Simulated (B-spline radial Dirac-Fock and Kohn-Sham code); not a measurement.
## Dipole and non-dipole photoemission parameters of Fm 3d3/2

System: atomic fermium in the configuration 1s2 2s2 2p6 3s2 3p6 3d10 4s2 4p6 4d10 4f14 5s2 5p6 5d10 5f12 6s2 6p6 7s2; threshold 4760.3 eV (orbital energy of the model). Level of theory: Dirac-Hartree-Slater photoionisation with a Latter tail; cross sections with all multipoles, angular parameters from the dipole term and its interference with E2; a B-spline atomic structure program.

Input file task.json (cfg lists n, l and occupation; rrms is the nuclear radius in fm):

```json
{"items": [{
  "Z": 100,
  "q": 0,
  "cfg": [[1, 0, 2], [2, 0, 2], [2, 1, 6], [3, 0, 2], [3, 1, 6], [3, 2, 10], [4, 0, 2], [4, 1, 6], [4, 2, 10], [4, 3, 14], [5, 0, 2], [5, 1, 6], [5, 2, 10], [5, 3, 12], [6, 0, 2], [6, 1, 6], [7, 0, 2]],
  "A": 257,
  "rrms": 5.8852,
  "do": "xps",
  "hv": [52.9, 54.5, 60, 80, 86.2, 88.3, 90.3, 92.1, 128.0, 143.0, 182.0, 195.0, 200, 206.0, 414.0, 459.0, 524.0, 1080.0, 2000, 4930.0, 5414.7, 7530.0, 7660.0, 9251.7, 10100.0, 12000, 12200.0, 13700.0, 13800.0, 15000]
}]}
```

Command: `python xray2_run.py task.json out`

For linearly polarised light dσ/dΩ = σ/(4π) [1 + β P₂(cos θ) + (δ + γ cos²θ) sin θ cos φ], with θ from the polarisation vector and φ the angle between the beam and the projection of the electron momentum on the plane normal to the polarisation.

```
hν (eV)  σ (kb)      β       γ       δ
   4930     126  0.330  -0.139  -0.028
 5414.7    97.8  0.581  -0.346  -0.052
   7530    39.0  1.119  -0.111   0.081
   7660    37.1  1.134  -0.082   0.085
 9251.7    21.2  1.256   0.277   0.124
  10100       ?      ?       ?       ?
  12000    9.55  1.337   0.849   0.162
  12200    9.07  1.340   0.887   0.164
  13700    6.28  1.352   1.156   0.179
  13800    6.14  1.352   1.173   0.180
  15000    4.70  1.355   1.369   0.191
```

**Question.** Give the values at 10100 eV.

**Answer.** σ = 16.3 kb, β = 1.293, γ = 0.463, δ = 0.138.

Values without a named source are computed, but for edge energies of neutral atoms, which are taken from tables.
